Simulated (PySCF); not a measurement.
# A computed series [M(NCS)2]+

Computed with PySCF 2.14.0, PBE0, def2-SVP on the ligands, density fitting, scalar-relativistic core potentials, no spin-orbit coupling, vacuum. Each member is relaxed from one template within its symmetry. Distances are means of the shortest metal–ligand contacts, charges and spins Mulliken's; removal energies are rigid, with the ligand's formal charge and no counterpoise, so too large; for an anion taken off a cation in vacuum most of it is the attraction of opposite charges, and multiply charged cations can part far more cheaply with an electron moved from ligand to metal. lcecp potentials hold a fixed number of 4f electrons in the core, out of states, spins and gaps. Ligands: NCS thiocyanate bound by N.

| metal | basis on the metal | point group | M–NCS (Å) | charge on M (e) | removal of one NCS (eV) | strongest infrared band, degenerate modes summed (cm⁻¹) | unstable modes (below −25 cm⁻¹) |
| --- | --- | --- | --- | --- | --- | --- | --- |
| Ce | lcecp-1-SVP with ECP47 | C2v | 2.180 | 1.52 | 12.40 | 2001 | 0 |
| Ho | lcecp-1-SVP with ECP56 | C2v | 2.063 | 1.42 | 13.17 | 2006 | 0 |

(1) Order these by the M–NCS distance, lowest first.
A. Y, def2-SVP with ECP28
B. Yb, lcecp-1-SVP with ECP59
C. Gd, lcecp-1-SVP with ECP53
D. Pm, lcecp-1-SVP with ECP50
E. Bi, def2-SVP with ECP60

(2) What else do they give?

Members with unstable modes aren't minima as they stand: saddle points kept by symmetry or, where the modes are soft, flat surfaces and noise. One start shape was tried for each, so a minimum needn't be the lowest isomer.

## Answers

(1) B (2.032), A (2.056), E (2.068), C (2.098), D (2.134).

(2) 
```tsv
metal	basis on the metal	point group	M–NCS (Å)	charge on M (e)	removal of one NCS (eV)	strongest infrared band, degenerate modes summed (cm⁻¹)	unstable modes (below −25 cm⁻¹)
Y	def2-SVP with ECP28	C2v	2.056	1.37	13.16	2003	0
Pm	lcecp-1-SVP with ECP50	C2v	2.134	1.46	12.67	2002	0
Gd	lcecp-1-SVP with ECP53	C2v	2.098	1.45	12.91	2003	0
Yb	lcecp-1-SVP with ECP59	C2v	2.032	1.41	13.43	2007	0
Bi	def2-SVP with ECP60	C2v	2.068	1.31	13.11	–	1 (soft)
```

Time and hardware: 28 timed runs behind this (inputs of 7 atoms) took 0.7 s to 2.3 min of wall time each (median 51 s), on 2 threads of various Arm Neoverse and Intel Xeon processors. The hosts were shared, so the times are rough.
